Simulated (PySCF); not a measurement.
Molecule: `C[O][GeH2-]`, [CH$_{5}$GeO]-.

Atoms are numbered as in `[CH3:1][O:2][GeH2-:3]`. Each H is labelled by its parent atom.

Geometry PBE0-D3(BJ)/def2-SVP throughout; GIAO in PySCF 2.14, gas phase, one conformer, non-relativistic; equivalent atoms averaged; functional PBE0.

Task: How do the absolute shieldings σ depend on the basis set? (ppm; last column core-seconds on shared hosts with different chips, so compare them loosely)

Result: 
| basis set | functions | C1 | O2 | Ge3 | H(C1) | H(Ge3) | core-s |
| --- | --- | --- | --- | --- | --- | --- | --- |
| STO-3G | 33 | 183.0 | 421.8 | 1592.0 | 31.34 | 31.40 | 3.3 |
| pcSseg-0 | 53 | 121.0 | 352.7 | 1450.5 | 29.20 | 27.11 | 3.3 |
| 6-31G | 55 | 135.4 | 328.7 | 1680.3 | 29.29 | 26.90 | 6.4 |
| 6-31G* | 70 | 129.6 | 330.3 | 1589.8 | 28.80 | 26.53 | 7.8 |
| cc-pVDZ | 80 | 131.7 | 333.2 | 1579.4 | 27.95 | 26.22 | 9 |
| def2-SVP | 85 | 129.2 | 335.4 | 1527.8 | 28.11 | 26.20 | 8.4 |
| pcSseg-1 | 100 | 115.9 | 334.6 | 1369.1 | 27.81 | 26.20 | 10 |
| aug-cc-pVDZ | 127 | 130.4 | 325.7 | 1545.1 | 27.69 | 25.71 | 9.4 |
| def2-TZVP | 140 | 119.0 | 332.9 | 1398.5 | 27.85 | 26.00 | 16 |
| cc-pVTZ | 173 | 119.9 | 329.5 | 1440.5 | 27.78 | 25.91 | 14 |
| pcSseg-2 | 205 | 114.1 | 324.1 | 1373.1 | 27.60 | 25.81 | 22 |

Task: Which nucleus moves most, in ppm?

Result: Ge3 (germanium bonded to O, 2 H): from 1369.1 ppm with pcSseg-1 to 1680.3 ppm with 6-31G. The smallest spread is 3.74 ppm, at H(C1). Proton shifts span only some 12 ppm, so a few tenths of a ppm matter as much there as several ppm in carbon.

Task: Taking the largest basis, pcSseg-2 (205 functions), as the yardstick, rank the others by their worst heavy-atom deviation.

Result: pcSseg-1 10.5 ppm (100 functions), def2-TZVP 25.4 ppm (140 functions), cc-pVTZ 67.4 ppm (173 functions), pcSseg-0 77.4 ppm (53 functions), def2-SVP 154.7 ppm (85 functions), aug-cc-pVDZ 172.0 ppm (127 functions), cc-pVDZ 206.3 ppm (80 functions), 6-31G* 216.7 ppm (70 functions), STO-3G 218.9 ppm (33 functions), 6-31G 307.2 ppm (55 functions).

Relativistic effects, spin–orbit coupling among them, are left out; they matter for Ge and for the light atoms bonded to it.

A small basis that lands close on one nucleus may do so by chance; judge by the trend and by all nuclei.

Hardware for the timed runs behind this: one thread of Arm Neoverse N1 or Intel Xeon at 2.6 GHz (where recorded). Some machines were shared with other jobs.
